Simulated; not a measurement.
The numbers below are computed, except where a source is named.
The mendelevium ion Md14+, configuration [Hg] 5f6 6p1.

Level of theory: Dirac Kohn-Sham, BLYP, spin-unpolarised, spherical densities, finite nucleus; open shells fill j = l - 1/2 first; Fermi nuclear charge, rms radius 5.89 fm (estimated from 0.836 A^(1/3) + 0.57 fm) (a radial shooting solver on a logarithmic mesh with Libxc functionals).

Energy parts (hartree):
part                       energy
total                 -35755.3414
kinetic                46373.6374
electron-nucleus      -93848.8159
Hartree                12282.5767
exchange-correlation    -562.7396

Orbitals (lengths in bohr, moments of r in powers of bohr; <r^-3> diverges for s and p1/2):
orbital,occ.,eigenvalue (hartree),<r^4>,<r>,<r^-3>
1s1/2,2,-5367.070,1.173e-07,0.01181,-
2s1/2,2,-1047.844,0.00001510,0.04866,-
2p1/2,2,-1015.796,8.322e-06,0.03877,-
2p3/2,4,-789.4383,0.00001880,0.05031,49890
3s1/2,2,-279.4331,0.0005364,0.1274,-
3p1/2,2,-264.3684,0.0004448,0.1188,-
3p3/2,4,-210.9498,0.0008026,0.1394,12900
3d3/2,4,-187.2212,0.0004953,0.1195,2318
3d5/2,6,-177.0390,0.0005820,0.1254,1679
4s1/2,2,-82.01907,0.01038,0.2744,-
4p1/2,2,-74.95404,0.01028,0.2710,-
4p3/2,4,-60.36281,0.01729,0.3101,3592
4d3/2,4,-49.21170,0.01716,0.3034,618.5
4d5/2,6,-46.63403,0.01964,0.3144,434.2
4f5/2,6,-31.95094,0.01791,0.2964,113.4
4f7/2,8,-31.22895,0.01908,0.3016,104.7
5s1/2,2,-26.27283,0.1623,0.5531,-
5p1/2,2,-23.30682,0.1840,0.5675,-
5p3/2,4,-19.39740,0.3032,0.6442,964.3
5d3/2,4,-14.99380,0.4226,0.6914,147.4
5d5/2,6,-14.38974,0.4808,0.7146,102.4
5f5/2,6,-9.28001,1.011,0.8396,19.52
5f7/2,0,-9.15893,1.068,0.8519,17.94
6s1/2,2,-10.73643,2.265,1.081,-
6p1/2,1,-9.62819,2.824,1.140,-
6p3/2,0,-8.57536,4.321,1.271,266.0

The highest occupied level is 5f5/2 at -252.52 eV. The density falls to 0.001 e/bohr^3 at r = 2.23 bohr. For comparison, the ionisation energy in NIST's Atomic Spectra Database is 282 eV (theoretical). In exact Kohn-Sham theory the highest level is minus the ionisation energy, but local and semilocal functionals leave it too shallow, through self-interaction and a potential that decays too fast; potentials with the right tail come closer.

Beside tabulated values, note that spin-unpolarised runs miss the spin-polarisation part of the exchange energy of open shells.

Run time: the run behind this took 0.18 s of wall time on one thread (processor not recorded).
